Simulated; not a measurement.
## Nudged elastic band run: Cl4FHSi

Input file:

```yaml
crystal:
  periodic: [false, false, false]
  atoms:
    - { symbol: Si, position_ang: [0.316794, 6.3e-05, -0.109724] }
    - { symbol: Cl, position_ang: [0.280568, 2.4e-05, 1.948242] }
    - { symbol: Cl, position_ang: [2.269981, -0.000884, -0.679416] }
    - { symbol: Cl, position_ang: [-0.589462, 1.674137, -0.803609] }
    - { symbol: Cl, position_ang: [-0.591095, -1.672957, -0.80396] }
    - { symbol: F, position_ang: [-2.744684, -0.000838, 1.226472] }
    - { symbol: H, position_ang: [-2.086201, 0.000455, 1.875496] }
basis:
  gaussian: { orbitals: def2-SVP }
hamiltonian:
  xc: pbe0
  dispersion: d4
neb:
  order_check: false
  images: 6
  f_tol: 0.05
  max_iterations: 60
  climbing: false
  final_atoms:
    - { symbol: Si, position_ang: [-0.41379384, 0.00021458, -0.66684174] }
    - { symbol: Cl, position_ang: [-0.24159581, -0.0008006, 3.6137994] }
    - { symbol: Cl, position_ang: [1.45862104, -0.00042304, 0.09381748] }
    - { symbol: Cl, position_ang: [-0.7593733, 1.66977865, -1.75555001] }
    - { symbol: Cl, position_ang: [-0.7604246, -1.6690262, -1.75571895] }
    - { symbol: F, position_ang: [-1.45348356, 0.00047601, 0.56973461] }
    - { symbol: H, position_ang: [-0.97404893, -0.0002194, 2.5542602] }
  initial_path:
    images:
      - { positions_ang: [[0.316794, 6.3e-05, -0.109724], [0.280568, 2.4e-05, 1.948242], [2.269981, -0.000884, -0.679416], [-0.589462, 1.674137, -0.803609], [-0.591095, -1.672957, -0.80396], [-2.744684, -0.000838, 1.226472], [-2.086201, 0.000455, 1.875496]] }
      - { positions_ang: [[0.23014057, 1.73e-05, -0.07362893], [0.17846048, -7.953e-05, 2.10444819], [2.20615942, -0.00081041, -0.66217505], [-0.69609719, 1.69248956, -0.78216836], [-0.69755586, -1.69149182, -0.78252648], [-2.47494799, -0.00049014, 1.03230716], [-1.89025843, 0.00036504, 1.81724446]] }
      - { positions_ang: [[0.14348715, -2.839e-05, -0.03753386], [0.07635296, -0.00018307, 2.26065438], [2.14233783, -0.00073681, -0.6449341], [-0.80273237, 1.71084212, -0.76072772], [-0.80401672, -1.71002664, -0.76109295], [-2.20521198, -0.00014228, 0.83814233], [-1.69431586, 0.00027507, 1.75899292]] }
      - { positions_ang: [[0.05683372, -7.409e-05, -0.00143879], [-0.02575457, -0.0002866, 2.41686057], [2.07851625, -0.00066322, -0.62769314], [-0.90936756, 1.72919468, -0.73928709], [-0.91047757, -1.72856146, -0.73965943], [-1.93547598, 0.00020558, 0.64397749], [-1.49837329, 0.00018511, 1.70074138]] }
      - { positions_ang: [[-0.04753597, -5.244e-05, -0.08102703], [-0.1003494, -0.0004044, 2.65479734], [1.96260768, -0.00059737, -0.51723122], [-0.9336406, 1.72857206, -0.87527866], [-0.93466752, -1.72799991, -0.875625], [-1.75101877, 0.00039329, 0.55015787], [-1.33949442, 8.877e-05, 1.7977077]] }
      - { positions_ang: [[-0.16962193, 3.657e-05, -0.2762986], [-0.14743153, -0.00053646, 2.97446469], [1.79461213, -0.00053926, -0.31354832], [-0.8755515, 1.70897426, -1.16870245], [-0.87658655, -1.70834201, -1.16898965], [-1.65184037, 0.00042087, 0.55668345], [-1.21767926, -1.396e-05, 2.04989187]] }
      - { positions_ang: [[-0.29170789, 0.00012557, -0.47157017], [-0.19451367, -0.00066853, 3.29413205], [1.62661659, -0.00048115, -0.10986542], [-0.8174624, 1.68937645, -1.46212623], [-0.81850557, -1.6886841, -1.4623543], [-1.55266196, 0.00044844, 0.56320903], [-1.09586409, -0.00011668, 2.30207604]] }
      - { positions_ang: [[-0.41379384, 0.00021458, -0.66684174], [-0.24159581, -0.0008006, 3.6137994], [1.45862104, -0.00042304, 0.09381748], [-0.7593733, 1.66977865, -1.75555001], [-0.7604246, -1.6690262, -1.75571895], [-1.45348356, 0.00047601, 0.56973461], [-0.97404893, -0.0002194, 2.5542602]] }
```

Launched with:

```bash
$ dft run input.yaml --threads 4 --pin off --max-ram 5120MiB --backend cpu --events-out ev --progress --plain --runs-dir out
```

Output, in part (warnings, iteration lines, the closing report on the highest movable image, with atoms numbered from 0):

```
NEB end point (image 0): max|allowed force component| = 4.236e-3 eV/Å (the criterion of neb.relax_end_points is 1.000e-2)
NEB end point (image 7): max|allowed force component| = 1.549e-2 eV/Å (the criterion of neb.relax_end_points is 1.000e-2)
NEB iter   1: max|band force component| = 3.886e0 eV/Å  barrier→ = 2.6634 eV  barrier← = 3.0646 eV  Δτ_max = 0.2000 Å  (193 SCF iters)
NEB iter   2: max|band force component| = 2.682e0 eV/Å  barrier→ = 1.7524 eV  barrier← = 2.1535 eV  Δτ_max = 0.2000 Å  (168 SCF iters)
NEB iter   3: max|band force component| = 7.353e-1 eV/Å  barrier→ = 1.0367 eV  barrier← = 1.4379 eV  Δτ_max = 0.1465 Å  (168 SCF iters)
NEB iter   4: max|band force component| = 7.917e-1 eV/Å  barrier→ = 1.1940 eV  barrier← = 1.5951 eV  Δτ_max = 0.0388 Å  (164 SCF iters)
NEB iter   5: max|band force component| = 4.826e-1 eV/Å  barrier→ = 1.1686 eV  barrier← = 1.5698 eV  Δτ_max = 0.0498 Å  (152 SCF iters)
NEB iter   6: max|band force component| = 2.208e-1 eV/Å  barrier→ = 1.1563 eV  barrier← = 1.5575 eV  Δτ_max = 0.0383 Å  (152 SCF iters)
NEB iter   7: max|band force component| = 1.189e-1 eV/Å  barrier→ = 1.1503 eV  barrier← = 1.5515 eV  Δτ_max = 0.0141 Å  (152 SCF iters)
NEB iter   8: max|band force component| = 8.500e-2 eV/Å  barrier→ = 1.1495 eV  barrier← = 1.5506 eV  Δτ_max = 0.0040 Å  (133 SCF iters)
NEB iter   9: max|band force component| = 3.445e-2 eV/Å  barrier→ = 1.1495 eV  barrier← = 1.5506 eV  Δτ_max = 0.0000 Å  (273 SCF iters)
Total energy: -60663.36977685 eV, -2229.3377201902 hartree
Atom 0 at    -0.256099     0.000028    -0.051070 Å, force     0.146165    -0.000092     0.158792 eV/Å
Atom 1 at     0.099082    -0.000629     2.334227 Å, force     0.061069     0.000033    -0.225918 eV/Å
Atom 2 at     1.792237    -0.000447    -0.282964 Å, force     0.125547    -0.000040    -0.098207 eV/Å
Atom 3 at    -0.771925     1.736299    -1.006912 Å, force     0.004591    -0.031984     0.103731 eV/Å
Atom 4 at    -0.772912    -1.735854    -1.007052 Å, force     0.004633     0.031945     0.103691 eV/Å
Atom 5 at    -1.888186     0.000537     0.827856 Å, force    -0.136349     0.000026     0.107555 eV/Å
Atom 6 at    -1.346295     0.000066     1.839417 Å, force    -0.205656     0.000111    -0.149645 eV/Å
Dipole moment:    -0.203546     0.000020     0.244853 e Å
```

The forces met the threshold. No image climbed, so the highest image needn't sit at the top of the path. The orbitals stay closed-shell, which can raise the energy where a bond breaks towards radicals; this wasn't checked here.

Final band (atoms are numbered from 1 in the order of the input):

```json
{"image": "0", "path coordinate (Å)": "0.00", "energy (kJ/mol)": "0.0", "Si1–Cl2 (Å)": "2.06", "F6–H7 (Å)": "0.92", "Si1–F6 (Å)": "3.34"}
{"image": "1", "path coordinate (Å)": "0.55", "energy (kJ/mol)": "10.8", "Si1–Cl2 (Å)": "2.08", "F6–H7 (Å)": "0.93", "Si1–F6 (Å)": "2.78"}
{"image": "2", "path coordinate (Å)": "1.10", "energy (kJ/mol)": "53.0", "Si1–Cl2 (Å)": "2.16", "F6–H7 (Å)": "0.96", "Si1–F6 (Å)": "2.24"}
{"image": "3", "path coordinate (Å)": "1.64", "energy (kJ/mol)": "110.9", "Si1–Cl2 (Å)": "2.41", "F6–H7 (Å)": "1.15", "Si1–F6 (Å)": "1.85"}
{"image": "4", "path coordinate (Å)": "2.19", "energy (kJ/mol)": "70.3", "Si1–Cl2 (Å)": "2.85", "F6–H7 (Å)": "1.54", "Si1–F6 (Å)": "1.68"}
{"image": "5", "path coordinate (Å)": "2.74", "energy (kJ/mol)": "8.6", "Si1–Cl2 (Å)": "3.34", "F6–H7 (Å)": "1.72", "Si1–F6 (Å)": "1.63"}
{"image": "6", "path coordinate (Å)": "3.29", "energy (kJ/mol)": "-29.8", "Si1–Cl2 (Å)": "3.79", "F6–H7 (Å)": "1.86", "Si1–F6 (Å)": "1.62"}
{"image": "7", "path coordinate (Å)": "3.83", "energy (kJ/mol)": "-38.7", "Si1–Cl2 (Å)": "4.28", "F6–H7 (Å)": "2.04", "Si1–F6 (Å)": "1.62"}
```

Time of the run: 88 s on 4 threads of Arm Neoverse V2 (shared host), peak memory 0.29 GiB.
